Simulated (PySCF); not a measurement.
Sc2(mu-Cl)2(Cl)4 (Cl6Sc2), SMILES [Cl][Sc]([Cl])[Cl].[Cl][Sc]([Cl])[Cl] (of the two monomers; the molecule is their bridged dimer), neutral, multiplicity 1.

Geometry optimised at B3LYP-D3(BJ)/def2-SVP.

Two levels are set side by side: PBE/def2-SVP (PySCF) and CAM-B3LYP/def2-SVP (PySCF). Same geometry, gas phase. Differences are taken from unrounded values.

```json
[
 {"quantity": "orbital gap (eV)", "CAM-B3LYP": "8.14"},
 {"quantity": "highest occupied level (eV)", "CAM-B3LYP": "-10.55"},
 {"quantity": "lowest empty level (eV)", "CAM-B3LYP": "-2.42"},
 {"quantity": "mean polarisability (bohr³)", "CAM-B3LYP": "110.3"}
]
```

Problem. What does PBE give, and how far is it from CAM-B3LYP? (Estimate from the structure and the level; the computed values follow.)

Solution. 
```json
[
 {"quantity": "orbital gap (eV)", "PBE": "3.57", "PBE minus CAM-B3LYP": "-4.57"},
 {"quantity": "highest occupied level (eV)", "PBE": "-7.86", "PBE minus CAM-B3LYP": "2.70"},
 {"quantity": "lowest empty level (eV)", "PBE": "-4.29", "PBE minus CAM-B3LYP": "-1.87"},
 {"quantity": "mean polarisability (bohr³)", "PBE": "120.4", "PBE minus CAM-B3LYP": "10.1"}
]
```

PBE's occupied levels lie high since its potential decays too fast outside the molecule; exact exchange lowers them and widens the gap. PBE's more diffuse valence density responds more strongly to a field. Differences between two approximate levels are no errors against the true value.

Rough cost on one machine, each run with all the roots and properties that it gave: CAM-B3LYP against PBE within a factor of 2.
